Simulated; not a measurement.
Initial-state core-level shifts of neutral meitnerium when its valence configuration changes from [Rn] 5f14 6d7 7s2. All-electron calculation, scalar-relativistic Kohn-Sham, PBEsol, spin-polarised, spherical densities, finite nucleus; open shells are filled with parallel spins first (spin-orbit coupling, left out, can overturn this in heavy ions); Fermi nuclear charge, rms radius 6.02 fm (estimated from 0.836 A^(1/3) + 0.57 fm). Program: a radial shooting solver on a logarithmic mesh with Libxc functionals. Shifts are changes of the shell-averaged eigenvalues in eV (positive: less bound); the change of the density at the nucleus, which sets a Mossbauer isomer shift, is in e/bohr^3, on a base of 3.07e+07.

\begin{tabular}{lrrrrr}
valence & 2p & 4p & 5p & 5d & density at nucleus \\ \hline
5f12 6d7 7s2 7p2 & -24.711 & -25.427 & -23.467 & -22.372 & +1904 \\
5f14 6d7.5 7s1.5 & +0.764 & +0.748 & +0.748 & +0.752 & -580 \\
5f14 6d6.5 7s1.5 7p1 & -2.916 & -2.913 & -2.912 & -2.913 & -384 \\
5f13.5 6d7.5 7s2 & -4.036 & -4.234 & -3.798 & -3.537 & +325 \\
5f14 6d6.5 7s2 7p0.5 & -1.930 & -1.919 & -1.918 & -1.920 & +131 \\
5f13 6d8 7s2 & -8.110 & -8.507 & -7.607 & -7.076 & +651 \\
5f13.5 6d7 7s2 7p0.5 & -6.034 & -6.221 & -5.782 & -5.523 & +461 \\
5f12 6d9 7s2 & -16.376 & -17.170 & -15.257 & -14.165 & +1308 \\
5f13 6d7 7s2 7p1 & -12.158 & -12.527 & -11.616 & -11.088 & +931 \\
\end{tabular}

Time and hardware: 10 timed runs behind this took 0.36 to 0.42 s of wall time each (median 0.38 s), on one thread (processor not recorded).
